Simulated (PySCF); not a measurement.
# Radial density of At⁺ (astatine, charge +1)

MN15, [Xe] 4f14 5d10 6s2 6p4, high-spin 3P determinant. All numbers are calculated (PySCF 2.14, the spin-free X2C one-electron Hamiltonian (Gaussian nucleus), in aug-cc-pwCVTZ-DK3 (11s10p8d5f1g, 125 functions)).

```
r (bohr)  4πr²ρ (e/bohr)  4πr²(ρα − ρβ)
  0.0145           111.5         0.0111
  0.0244           112.1         0.0259
  0.0411           159.3         0.0213
  0.0691           135.8        -0.0075
   0.116           148.6         0.0455
   0.196           103.4         0.0005
   0.329           105.4         0.0817
   0.553           44.93         0.0976
   0.931           24.81         0.0047
    1.57           7.643         0.6974
    2.63           2.382         0.8840
    4.43          0.1879         0.0751
    7.45       0.0009192         0.0004
```

Densities and radii are taken from the X2C orbitals without a picture-change correction, which distorts them close to the nucleus.

Spin-orbit coupling is strong in this species (close to jj coupling), so the high-spin LS determinant is a model state, not a physical level.

Question: Where is the radial spin density 4πr²(ρα − ρβ) most negative, and why is it negative at all?

Answer: Around r = 0.0691 bohr, down to -0.0075 e/bohr: exchange with the open shell polarises the paired shells in an unrestricted calculation.
